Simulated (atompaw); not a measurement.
# Plane-wave convergence, PAW (atompaw) potential for sulfur (S)

| Quantity | Value |
| --- | --- |
| Element | S (Z = 16) |
| Generator | atompaw 4.2.0.5 |
| Type | PAW |
| Functional | PBE |
| Relativity | non-relativistic |
| Frozen core | [Ne] |
| Valence charge | 6 |
| Reference configuration | 3s1.5 3p4.5 |
| Partial waves | 3s (bound): rc 1.20 bohr; 3s channel at 0.3 Ry: rc 1.20 bohr; 3p (bound): rc 1.60 bohr; 3p channel at 1.05 Ry: rc 1.60 bohr; 3d channel at 0.25 Ry: rc 1.45 bohr; 3d channel at 2.2 Ry: rc 1.60 bohr |
| Local potential | troulliermartins scheme with l = 3 at -0.5 Ry, radius 1.30 bohr |
| Core correction | smooth core density matched at 1.05 bohr |
| Augmentation charge | besselshape compensation charge, radius 1.30 bohr; PAW radius 1.60 bohr; waves and projectors: custom rrkj gramschmidtortho |

The pseudo-atom Hamiltonian at the reference potential is diagonalised in spherical Bessel functions j_l(qr) that vanish at 20 bohr, with q² up to the cutoff. All-electron valence levels (Ry): 3s -1.2849, 3p -0.5364.

Task: How do the lowest levels (Ry) of each channel move with the cutoff, and are there ghosts?

Result:

| cutoff (Ry) | s #1 | s #2 | s #3 | p #1 | d #1 | f #1 | Σ f·Δε (mRy) |
| --- | --- | --- | --- | --- | --- | --- | --- |
| 8 | -1.2824 | -0.0298 | 0.0664 | -0.4952 | 0.0706 | 0.1172 | 189.4 |
| 10 | -1.2864 | -0.0298 | 0.0663 | -0.5154 | 0.0705 | 0.1172 | 96.9 |
| 12 | -1.2902 | -0.0299 | 0.0663 | -0.5260 | 0.0704 | 0.1172 | 54.8 |
| 18 | -1.2932 | -0.0304 | 0.0660 | -0.5346 | 0.0702 | 0.1172 | 20.9 |
| 21 | -1.2938 | -0.0914 | -0.0049 | -0.5355 | 0.0701 | 0.1172 | 17.6 |
| 25 | -1.3337 | -1.1945 | -0.0271 | -0.5361 | 0.0701 | 0.1172 | 74.8 |
| 30 | -2.6362 | -1.2839 | -0.0276 | -0.5363 | 0.0700 | 0.1172 | 1.9 |
| 35 | -3.5152 | -1.2842 | -0.0276 | -0.5364 | 0.0700 | 0.1172 | 1.2 |
| 45 | -4.1683 | -1.2844 | -0.0276 | -0.5364 | 0.0700 | 0.1172 | 0.8 |
| 50 | -4.2874 | -1.2847 | -0.0277 | -0.5364 | 0.0700 | 0.1172 | 0.5 |
| 55 | -4.3149 | -1.2848 | -0.0277 | -0.5364 | 0.0700 | 0.1172 | 0.3 |
| 400 | -4.3462 | -1.2849 | -0.0277 | -0.5364 | 0.0700 | 0.1172 | 0.0 |

Result: ghost state, extra bound levels that the all-electron valence spectrum of the same l lacks: s at -59.1 eV (a true bound ghost makes a file unfit for plane-wave use); 10 mRy is reached at 30 Ry and 1 mRy at 45 Ry.

Timing: the atompaw run behind this needed 0.37 s of wall time on one thread (processor not recorded).
